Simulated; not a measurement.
System: C$_{3}$H$_{13}$NSi$_{2}$, net charge 0, singlet state. 
Structure (B3LYP-D3(BJ)/def2-TZVP minimum search):
```
N
H 1 1.0105
Si 1 1.7311 2 114.65
Si 1 1.7353 2 115.41 3 173.40
H 3 1.4848 1 107.40 2 14.90
H 3 1.4856 5 108.86 1 -118.69
H 4 1.4898 1 111.35 2 -80.18
C 4 1.8717 7 108.02 1 119.23
H 8 1.0920 4 111.23 7 175.05
H 8 1.0920 9 108.19 4 -122.99
H 8 1.0923 9 108.00 10 -116.00
C 3 1.8718 5 109.40 6 -117.92
H 12 1.0917 3 110.91 5 178.91
H 12 1.0920 13 108.01 3 -121.78
H 12 1.0930 13 107.92 14 -116.74
C 4 1.8720 7 107.79 1 -120.00
H 16 1.0922 4 111.00 7 -176.82
H 16 1.0926 17 108.21 4 -121.82
H 16 1.0928 17 107.97 18 -115.99
```

Computed values are from the program. Valence correlation only, unless marked. UHF or UKS for open shells. No spin-orbit coupling. Non-relativistic. Basis-set limits of correlation are two-point, X^-3; Hartree-Fock from the larger set. [CCSD(T)-MP2]/basis is that difference in the basis named.

Question: What is the atomisation energy De at RI-MP2/CBS(aug-cc-pV(T+d)Z,aug-cc-pV(Q+d)Z)+[CCSD(T)-MP2]/aug-cc-pV(T+d)Z?

Answer: 1660.6 kcal/mol.

Question: What is the T1 diagnostic at CCSD/aug-cc-pV(T+d)Z?

Answer: 0.010.

Question: What is the dipole moment at CCSD(T)/aug-cc-pV(D+d)Z?

Answer: 1.11 D.

Question: What is the total energy at RI-MP2/CBS(aug-cc-pV(T+d)Z,aug-cc-pV(Q+d)Z)+[CCSD(T)-MP2]/aug-cc-pV(T+d)Z?

Answer: -754.9361 Eh.
